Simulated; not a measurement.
Valence configurations of the mendelevium ion Md+ (all share [Rn]). All-electron calculation, scalar-relativistic Kohn-Sham, PBE, spin-unpolarised, spherical densities, finite nucleus; Fermi nuclear charge, rms radius 5.89 fm (estimated from 0.836 A^(1/3) + 0.57 fm). Program: a radial shooting solver on a logarithmic mesh with Libxc functionals. Energies are relative to 5f13 7s1; eigenvalues in eV.

valence,E (eV),e(5f),e(6d),e(7p),e(7s)
5f13 7s1,0.000,-12.342,-,-,-9.654
5f11 6d2 7s1,19.484,-22.004,-8.782,-,-11.346
5f13 6d0.5 7s0.5,1.781,-11.908,-5.872,-,-9.463
5f12 7s1 7p1,10.335,-20.279,-,-6.789,-12.228
5f13.5 7s0.5,-0.850,-9.535,-,-,-8.897
5f13 7p1,4.586,-14.197,-,-6.105,-
5f12.5 7s1 7p0.5,4.377,-16.263,-,-6.013,-10.977
5f13 6d1,3.584,-11.532,-5.672,-,-
5f14,-0.728,-6.978,-,-,-
5f11 6d2.5 7s0.5,20.793,-21.333,-8.382,-,-11.062

NIST lists [Rn] 5f13 7s1 as the ground configuration; this level of theory puts 5f13.5 7s0.5 lower, by 0.850 eV. The energies are those of spherical spin-averaged densities, not of single terms.

Run times: 10 timed runs behind this needed 0.17 to 0.19 s of wall time each (median 0.18 s), on one thread of Arm Neoverse V2. The hosts were shared, so the times are rough.
